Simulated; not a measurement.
System: C5H7N, charge 0, singlet. C5H7N (1-methylpyrrole, SMILES Cn1cccc1).
B3LYP-D3(BJ)/def2-TZVP minimum from the program:
```xyz
13

C      2.0514     0.0047     0.2556
N      0.6114     0.0041     0.1220
C     -0.1792    -1.1144     0.0561
C     -1.4744    -0.7139    -0.1751
C     -1.4672     0.7032    -0.2588
C     -0.1679     1.1150    -0.0756
H      2.3719     0.9177     0.7558
H      2.5450    -0.0553    -0.7176
H      2.3629    -0.8463     0.8600
H      0.2443    -2.0964     0.1818
H     -2.3296    -1.3631    -0.2607
H     -2.3158     1.3465    -0.4208
H      0.2656     2.1007    -0.0661
```
Charge 0, spin multiplicity 1.

Property: enthalpy of formation at 298 K (by atomisation, with harmonic B3LYP-D3(BJ) thermal terms and the atoms' measured values of the G2/97 table; no spin-orbit terms), in kJ/mol. Radicals and triplets start from unrestricted determinants; spin-orbit coupling is neglected. CBS(X,Y): correlation extrapolated as X^-3, Hartree-Fock from the larger set. Functionals run without relativity, which enters their misses. '+ core + X2C': CCSD(T) terms for core correlation (cc-pwCVTZ) and scalar relativity (cc-pVTZ-DK).

Measured: 24.6 kcal/mol, 103.1 kJ/mol (CRC Handbook, as tabulated in the package chemicals); atomic spin-orbit terms, which the calculations lack, would raise the computed values.

**Question.** What does PBE/def2-TZVPD give here, and how do the other levels compare?

**Answer.** PBE gives -70.8 kJ/mol, 173.9 kJ/mol below it. Errors of the others: r2SCAN/def2-TZVPD -14.0; B3LYP/def2-TZVPD 29.6; PBE0/def2-TZVPD -59.0; wB97M-V/def2-TZVPD -15.3; CCSD(T)/CBS(cc-pVTZ,cc-pVQZ) + core + X2C -2.7 kJ/mol. Nearer than PBE: r2SCAN/def2-TZVPD, B3LYP/def2-TZVPD, PBE0/def2-TZVPD, wB97M-V/def2-TZVPD, CCSD(T)/CBS(cc-pVTZ,cc-pVQZ) + core + X2C.
